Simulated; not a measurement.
Reactions of CH₉FSi₃, SMILES `FC[SiH]([SiH3])[SiH3]`.

Program: an electronic-structure code. Geometries: PBE0-D4/def2-TZVP. ΔE: electronic, gas phase. CCSD(T)/CBS adds triple-zeta CCSD(T) − MP2 to the extrapolated MP2 energy (def2 sets, frozen cores). This one scheme is used for every species. def2 core potentials past Kr. For Sn outer-core shells are correlated without core-valence functions, which leaves a few kJ/mol of doubt a bond. One conformer a species, not always the lowest.

Question: Order these by ΔE at CCSD(T)/CBS, lowest first. (Best estimate.)
A. `FC[SiH]([SiH3])[SiH3]` + `N=CCF` → `FC/C=N\[SiH3]` + `FC[SiH2][SiH3]`
B. `FC[SiH]([SiH3])[SiH3]` + `[F][Al]1[CH]=[CH]1` → `[F][Al]1[CH]=[C]1[SiH3]` + `FC[SiH2][SiH3]`
C. `FC[SiH]([SiH3])[SiH3]` + `OBF` → `FBOCF` + `[SiH3][SiH2][SiH3]`
D. `FC[SiH]([SiH3])[SiH3]` + `[OH][SnH3]` → `FC[O][SnH3]` + `[SiH3][SiH2][SiH3]`
E. `FC[SiH]([SiH3])[SiH3]` + `[SiH3]OCS` → `[SiH3]OCS[SiH3]` + `FC[SiH2][SiH3]`
F. `FC[SiH]([SiH3])[SiH3]` + `[CH3][AlH][OH]` → `[CH3][AlH][O][SiH3]` + `FC[SiH2][SiH3]`

Answer: F (-100.3 kJ/mol), E (-49.0 kJ/mol), A (-16.6 kJ/mol), B (-5.4 kJ/mol), D (+11.6 kJ/mol), C (+34.1 kJ/mol).

Largest T1 diagnostic: 0.014, for `[F][Al]1[CH]=[CH]1`.

Wall-clock times of runs on species here: PBE0-D4/def2-TZVP vibrational analysis (12 runs), 21 s to 3.6 min each. They ran on 2 to 4 threads of various Arm Neoverse and Intel Xeon processors (where recorded). Some shared hosts; development build.
